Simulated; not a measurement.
Results of a calculation; reference values are marked as such.
All-electron atom: Th3+ in [Rn] 7s1 (not the ground configuration). Level of theory: Dirac Kohn-Sham, LDA (Slater exchange, Perdew-Wang correlation), spin-unpolarised, spherical densities, point nucleus (a radial shooting solver on a logarithmic mesh with Libxc functionals).

Normalised radial functions P(r) = r R(r) (large component), r in bohr:

r,5p3/2,6p3/2
0.001944,0.0091,0.0038
0.002655,0.0159,0.0067
0.003628,0.0274,0.0115
0.004916,0.0459,0.0193
0.006716,0.0760,0.0319
0.009176,0.1219,0.0512
0.01254,0.1868,0.0784
0.01713,0.2680,0.1124
0.0234,0.3484,0.1461
0.03196,0.3863,0.1617
0.04367,0.3151,0.1315
0.05965,0.0785,0.0317
0.0815,-0.2806,-0.1190
0.1113,-0.5292,-0.2212
0.1521,-0.3382,-0.1359
0.2061,0.2858,0.1287
0.2816,0.7647,0.3149
0.3847,0.3627,0.1077
0.5256,-0.6910,-0.3365
0.7181,-1.3289,-0.4350
0.981,-1.0553,0.0654
1.34,-0.4494,0.6905
1.831,-0.1008,0.8610
2.501,-0.0105,0.5663
3.417,-0.0004,0.2104
4.668,0.0000,0.0401
6.378,0.0000,0.0032
8.713,0.0000,0.0001

5p3/2: eigenvalue -202.64 eV, 3 radial nodes at r = 0.0642, 0.182, 0.432 bohr, <r> = 0.808 bohr, 90 % of the charge inside 1.15 bohr. 6p3/2: eigenvalue -44.783 eV, 4 radial nodes at r = 0.0640, 0.180, 0.416, 0.952 bohr, <r> = 1.89 bohr, 90 % of the charge inside 2.69 bohr.

The calculation behind this took 0.2 s on one thread (processor not recorded).
